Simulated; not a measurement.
Computed with an electronic-structure code on PBE0-D4/def2-TZVP structures; ΔE is electronic, products minus reactants. CCSD(T)/CBS is the MP2 limit (def2-TZVPP, def2-QZVPP) plus CCSD(T) − MP2 in def2-TZVPP, frozen cores. This one scheme is used for every species. Functionals use def2-TZVPP. For Ge outer-core shells are correlated without core-valence functions, which leaves a few kJ/mol of doubt a bond. Scalar relativity is left out up to krypton. One conformer a species, not always the lowest.

Reaction (formal exchange of groups at a Ge–B bond): `C[BH][GeH2][F]` + `[CH3][GeH3]` → `[F][GeH2][CH2][GeH3]` + `BC`

```
        level  ΔE (eV)
      ωB97X-V    -0.02
      ωB97M-V    -0.04
HF/def2-TZVPP    -0.07
MP2/CBS(def2)    -0.13
```

(1) What does CCSD(T)/CBS give? (Best estimate.)

Largest T1 diagnostic among the species: 0.012.

Results:

(1) The calculation gave: -0.06 eV. The listed levels differ from it by 0.04, 0.02, -0.01, -0.07 eV.

The D4 term adds −0.03 eV with B3LYP and −0.02 eV with PBE0; it sums over pairs of atoms, weighted by their polarisabilities, and B3LYP, whose exchange is more repulsive, gets the larger term. From PBE to PBE0 (25 % exact exchange), in def2-TZVPP and without D4, ΔE moves by −0.05 eV.

B3LYP here is the variant with VWN-RPA as its local correlation; programs differ in this.

CCSD(T)/CBS has its own doubt, a few kJ/mol and more with outer-core shells, so smaller differences from it don't rank the levels.

Wall-clock times of runs on species here (7 to 11 atoms): PBE0-D4/def2-TZVPP single point (4 runs), 1.3 to 6 s each on 2 to 4 threads; PBE0-D4/def2-TZVP vibrational analysis (2 runs), 38 to 84 s each on 2 threads. They ran on AMD EPYC 7R13 or Arm Neoverse V1 (where recorded). Some hosts were shared, so the times are rough. The program was a development build.
